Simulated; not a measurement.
Reactions of C2H7FOSi2, SMILES `C=C[SiH2]O[SiH2]F`.

Program: an electronic-structure code. Geometries: PBE0-D4/def2-TZVP. ΔE: electronic, gas phase. CCSD(T)/CBS is the MP2 limit (def2-TZVPP, def2-QZVPP) plus CCSD(T) − MP2 in def2-TZVPP, frozen cores. This one scheme is used for every species. DFT in def2-TZVPP. B3LYP here is the variant with VWN-RPA as its local correlation; programs differ in this. For As, Ti outer-core shells are correlated without core-valence functions, which leaves a few kJ/mol of doubt a bond. Scalar relativity is left out up to krypton. One conformer a species, not always the lowest.

```tsv
reaction	B3LYP-D4 (kcal/mol)	CCSD(T)/CBS(def2) (kcal/mol)
`C=C[SiH2]O[SiH2]F` + `N=C(N)S` → `N=C(S)N[SiH2]F` + `C=C[SiH2]O`	15.3	14.8
`C=C[SiH2]O[SiH2]F` + H–F → `F[SiH2]F` + `C=C[SiH2]O`	-4.4	-4.0
`C=C[SiH2]O[SiH2]F` + `O[SiH](O)N[SiH](Cl)Cl` → `C=C[SiH2]N[SiH](Cl)Cl` + `O[SiH](O)O[SiH2]F`	-1.7	-1.7
`C=C[SiH2]O[SiH2]F` + `F[SiH2][SiH](F)F` → `C=C[SiH2][SiH2]F` + `F[SiH2]O[SiH](F)F`	-10.1	-11.1
`C=C[SiH2]O[SiH2]F` + `CC(=O)O` → `C[SiH2]O[SiH2]F` + `C=CC(=O)O`	-2.8	-2.5
`C=C[SiH2]O[SiH2]F` + `[AsH3]` → `C=C[SiH2][AsH2]` + `O[SiH2]F`	19.5	18.5
`C=C[SiH2]O[SiH2]F` + `[OH][Al]([F])[SiH3]` → `O[SiH2]O[SiH2]F` + `C=[CH][Al]([F])[SiH3]`	7.8	7.2
`C=C[SiH2]O[SiH2]F` + `[SiH3][SiH3]` → `C=C[SiH3]` + `F[SiH2]O[SiH2][SiH3]`	3.7	3.9
`C=C[SiH2]O[SiH2]F` + SiH₄ → `F[SiH2]O[SiH2][SiH3]` + `C=C`	3.1	3.4
`C=C[SiH2]O[SiH2]F` + `[OH][Ti]([Cl])([Cl])[Cl]` → `C=C[O][Ti]([Cl])([Cl])[Cl]` + `F[SiH2]O[SiH3]`	10.0	12.3
```

Largest T1 diagnostic: 0.024, for `[OH][Ti]([Cl])([Cl])[Cl]`.

Wall times of runs on species here (2 to 14 atoms): PBE0-D4/def2-TZVPP single point (29 runs), 0.15 to 6 s each on 2 to 4 threads, plus one NVIDIA H100 GPU for 4 of the runs; PBE0-D4/def2-TZVP vibrational analysis (22 runs), 1.2 s to 4.7 min each on 2 to 4 threads, plus one NVIDIA H100 GPU for one of the runs. They ran on various AMD EPYC, Arm Neoverse and Intel Xeon processors (where recorded). Some hosts and some GPUs were shared, and the program was a development build.
